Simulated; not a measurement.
# Nudged elastic band run: AlCl2FH3P

Input file:

```yaml
crystal:
  periodic: [false, false, false]
  atoms:
    - { symbol: Al, position_ang: [0.045963, 0.019293, 0.026773] }
    - { symbol: F, position_ang: [-0.085884, 0.562016, 1.614624] }
    - { symbol: Cl, position_ang: [1.93625, 0.082968, -0.906983] }
    - { symbol: Cl, position_ang: [-1.713813, -0.169439, -1.121046] }
    - { symbol: P, position_ang: [0.204467, -3.094376, 1.17878] }
    - { symbol: H, position_ang: [-0.795691, -2.726237, 0.207078] }
    - { symbol: H, position_ang: [1.301771, -2.599379, 0.386369] }
    - { symbol: H, position_ang: [0.064436, -1.874446, 1.936004] }
basis:
  gaussian: { orbitals: def2-SVP }
hamiltonian:
  xc: revpbe
neb:
  order_check: false
  images: 7
  f_tol: 0.05
  max_iterations: 60
  final_atoms:
    - { symbol: Al, position_ang: [0.10077995, -0.50746494, -0.15772426] }
    - { symbol: F, position_ang: [-0.06967232, 0.12570167, 1.80886941] }
    - { symbol: Cl, position_ang: [1.91789867, 0.398124, -0.79575147] }
    - { symbol: Cl, position_ang: [-1.73844858, 0.12271665, -1.02409393] }
    - { symbol: P, position_ang: [0.19257591, -2.63460468, 0.91380524] }
    - { symbol: H, position_ang: [-0.79335303, -3.33432453, 0.14841268] }
    - { symbol: H, position_ang: [1.37006096, -3.16893203, 0.30020803] }
    - { symbol: H, position_ang: [-0.02234255, -0.80081614, 2.1278733] }
  initial_path:
    images:
      - { positions_ang: [[0.045963, 0.019293, 0.026773], [-0.085884, 0.562016, 1.614624], [1.93625, 0.082968, -0.906983], [-1.713813, -0.169439, -1.121046], [0.204467, -3.094376, 1.17878], [-0.795691, -2.726237, 0.207078], [1.301771, -2.599379, 0.386369], [0.064436, -1.874446, 1.936004]] }
      - { positions_ang: [[0.03734761, 0.01414702, 0.01835339], [-0.06366053, 0.42387563, 1.71923015], [1.93900363, 0.05659548, -0.95867747], [-1.76410455, -0.12503074, -1.12328444], [0.17745152, -2.93171998, 1.08904299], [-0.76547148, -2.86071967, 0.14396442], [1.33693881, -2.67355463, 0.49593115], [0.05999399, -1.70319311, 1.93703881]] }
      - { positions_ang: [[0.02873222, 0.00900104, 0.00993378], [-0.04143706, 0.28573526, 1.8238363], [1.94175727, 0.03022295, -1.01037193], [-1.8143961, -0.08062249, -1.12552287], [0.15043604, -2.76906396, 0.99930598], [-0.73525196, -2.99520233, 0.08085084], [1.37210661, -2.74773026, 0.60549329], [0.05555198, -1.53194022, 1.93807361]] }
      - { positions_ang: [[0.02011683, 0.00385506, 0.00151418], [-0.01921359, 0.14759489, 1.92844245], [1.9445109, 0.00385043, -1.0620664], [-1.86468764, -0.03621423, -1.12776131], [0.12342056, -2.60640794, 0.90956897], [-0.70503245, -3.129685, 0.01773726], [1.40727442, -2.82190588, 0.71505544], [0.05110998, -1.36068734, 1.93910842]] }
      - { positions_ang: [[0.01150145, -0.00129092, -0.00690543], [0.00300988, 0.00945452, 2.03304859], [1.94726453, -0.0225221, -1.11376087], [-1.91497919, 0.00819403, -1.12999974], [0.09640507, -2.44375192, 0.81983196], [-0.67481293, -3.26416766, -0.04537632], [1.44244222, -2.89608151, 0.82461758], [0.04666797, -1.18943445, 1.94014322]] }
      - { positions_ang: [[0.03382107, -0.12783442, -0.04461014], [-0.01516067, 0.03851631, 1.9770038], [1.93992307, 0.08263943, -1.03425852], [-1.87084654, 0.03682468, -1.10352329], [0.12044778, -2.49146511, 0.84332528], [-0.70444796, -3.28170688, 0.00307093], [1.42434691, -2.96429414, 0.69351519], [0.02941534, -1.09227987, 1.98707574]] }
      - { positions_ang: [[0.0561407, -0.25437793, -0.08231485], [-0.03333122, 0.06757809, 1.920959], [1.9325816, 0.18780095, -0.95475617], [-1.82671389, 0.06545534, -1.07704684], [0.14449049, -2.5391783, 0.8668186], [-0.73408298, -3.2992461, 0.05151818], [1.40625159, -3.03250677, 0.5624128], [0.01216271, -0.9951253, 2.03400826]] }
      - { positions_ang: [[0.07846032, -0.38092143, -0.12001955], [-0.05150177, 0.09663988, 1.86491421], [1.92524013, 0.29296247, -0.87525382], [-1.78258123, 0.094086, -1.05057038], [0.1685332, -2.58689149, 0.89031192], [-0.76371801, -3.31678531, 0.09996543], [1.38815628, -3.1007194, 0.43131042], [-0.00508992, -0.89797072, 2.08094078]] }
      - { positions_ang: [[0.10077995, -0.50746494, -0.15772426], [-0.06967232, 0.12570167, 1.80886941], [1.91789867, 0.398124, -0.79575147], [-1.73844858, 0.12271665, -1.02409393], [0.19257591, -2.63460468, 0.91380524], [-0.79335303, -3.33432453, 0.14841268], [1.37006096, -3.16893203, 0.30020803], [-0.02234255, -0.80081614, 2.1278733]] }
```

Run as:

```bash
$ dft run input.yaml --threads 2 --pin off --max-ram 3072MiB --backend cpu --events-out ev --progress --plain --runs-dir out
```

Output, in part (warnings, iteration lines, the closing report on the highest movable image, with atoms numbered from 0):

```
NEB end point (image 0): max|allowed force component| = 2.829e-2 eV/Å (the criterion of neb.relax_end_points is 1.000e-2)
NEB end point (image 8): max|allowed force component| = 1.586e-2 eV/Å (the criterion of neb.relax_end_points is 1.000e-2)
NEB iter   1: max|band force component| = 5.447e0 eV/Å  barrier→ = 2.0725 eV  barrier← = 1.2340 eV  Δτ_max = 0.2000 Å  (231 SCF iters)
NEB iter   2: max|band force component| = 2.594e0 eV/Å  barrier→ = 1.3846 eV  barrier← = 0.5461 eV  Δτ_max = 0.2000 Å  (224 SCF iters)
NEB iter   3: max|band force component| = 1.605e0 eV/Å  barrier→ = 1.0981 eV  barrier← = 0.2596 eV  Δτ_max = 0.2000 Å  (214 SCF iters)
NEB iter   4: max|band force component| = 1.321e0 eV/Å  barrier→ = 1.0969 eV  barrier← = 0.2584 eV  Δτ_max = 0.1848 Å  (200 SCF iters)
NEB iter   5: max|band force component| = 6.806e-1 eV/Å  barrier→ = 0.9793 eV  barrier← = 0.1408 eV  Δτ_max = 0.1650 Å  (196 SCF iters)
NEB iter   6: max|band force component| = 6.928e-1 eV/Å  barrier→ = 0.9812 eV  barrier← = 0.1426 eV  Δτ_max = 0.0831 Å  (198 SCF iters)
NEB iter   7: max|band force component| = 2.426e-1 eV/Å  barrier→ = 0.9658 eV  barrier← = 0.1273 eV  CI = image 6  Δτ_max = 0.0754 Å  (187 SCF iters)
NEB iter   8: max|band force component| = 3.310e-1 eV/Å  barrier→ = 0.9792 eV  barrier← = 0.1407 eV  CI = image 6  Δτ_max = 0.0377 Å  (183 SCF iters)
NEB iter   9: max|band force component| = 1.732e-1 eV/Å  barrier→ = 0.9762 eV  barrier← = 0.1377 eV  CI = image 6  Δτ_max = 0.0756 Å  (183 SCF iters)
NEB iter  10: max|band force component| = 1.555e-1 eV/Å  barrier→ = 0.9741 eV  barrier← = 0.1356 eV  CI = image 6  Δτ_max = 0.0237 Å  (181 SCF iters)
NEB iter  11: max|band force component| = 6.490e-2 eV/Å  barrier→ = 0.9738 eV  barrier← = 0.1352 eV  CI = image 6  Δτ_max = 0.0051 Å  (187 SCF iters)
NEB iter  12: max|band force component| = 1.501e-2 eV/Å  barrier→ = 0.9737 eV  barrier← = 0.1352 eV  CI = image 6  Δτ_max = 0.0000 Å  (325 SCF iters)
Total energy: -43677.34672986 eV, -1605.1128867534 hartree
Atom 0 at     0.085996    -0.433293    -0.037638 Å, force     0.003634     0.004421     0.004280 eV/Å
Atom 1 at    -0.077781     0.082802     1.779676 Å, force     0.003705    -0.015606    -0.003769 eV/Å
Atom 2 at     1.930324     0.273544    -0.816886 Å, force    -0.000092    -0.000234    -0.000869 eV/Å
Atom 3 at    -1.727014    -0.023920    -1.063399 Å, force    -0.004461     0.000538    -0.002451 eV/Å
Atom 4 at     0.193339    -2.671476     1.108973 Å, force    -0.002618    -0.006684     0.001050 eV/Å
Atom 5 at    -0.823986    -3.069530     0.185159 Å, force     0.002302    -0.000154    -0.000876 eV/Å
Atom 6 at     1.362157    -2.897826     0.315576 Å, force    -0.000934     0.002800     0.001099 eV/Å
Atom 7 at     0.014464    -1.059901     1.850140 Å, force    -0.001536     0.014919     0.001536 eV/Å
Dipole moment:     0.018597    -0.433120     0.232531 e Å
```

The forces met the threshold. A vibrational analysis at the climbing image gives one clearly imaginary mode, 590i cm⁻¹: a first-order saddle point. The orbitals stay closed-shell, which can raise the energy where a bond breaks towards radicals; this wasn't checked here.

Final band (atoms are numbered from 1 in the order of the input):

```json
{"image": "0", "path coordinate (Å)": "0.00", "energy (eV)": "0.00", "P5–H8 (Å)": "1.44", "Al1–P5 (Å)": "3.32", "F2–H8 (Å)": "2.46"}
{"image": "1", "path coordinate (Å)": "0.25", "energy (eV)": "0.00", "P5–H8 (Å)": "1.45", "Al1–P5 (Å)": "3.29", "F2–H8 (Å)": "2.36"}
{"image": "2", "path coordinate (Å)": "0.49", "energy (eV)": "0.03", "P5–H8 (Å)": "1.45", "Al1–P5 (Å)": "3.16", "F2–H8 (Å)": "2.10"}
{"image": "3", "path coordinate (Å)": "0.74", "energy (eV)": "0.16", "P5–H8 (Å)": "1.46", "Al1–P5 (Å)": "2.99", "F2–H8 (Å)": "1.85"}
{"image": "4", "path coordinate (Å)": "0.98", "energy (eV)": "0.45", "P5–H8 (Å)": "1.51", "Al1–P5 (Å)": "2.80", "F2–H8 (Å)": "1.61"}
{"image": "5", "path coordinate (Å)": "1.23", "energy (eV)": "0.82", "P5–H8 (Å)": "1.62", "Al1–P5 (Å)": "2.64", "F2–H8 (Å)": "1.38"}
{"image": "6", "path coordinate (Å)": "1.48", "energy (eV)": "0.97", "P5–H8 (Å)": "1.78", "Al1–P5 (Å)": "2.52", "F2–H8 (Å)": "1.15"}
{"image": "7", "path coordinate (Å)": "1.79", "energy (eV)": "0.89", "P5–H8 (Å)": "2.00", "Al1–P5 (Å)": "2.41", "F2–H8 (Å)": "1.02"}
{"image": "8", "path coordinate (Å)": "2.11", "energy (eV)": "0.84", "P5–H8 (Å)": "2.21", "Al1–P5 (Å)": "2.38", "F2–H8 (Å)": "0.98"}
```

Time of the run: 3 min on 2 threads of Arm Neoverse V1 (shared host), peak memory 0.15 GiB.
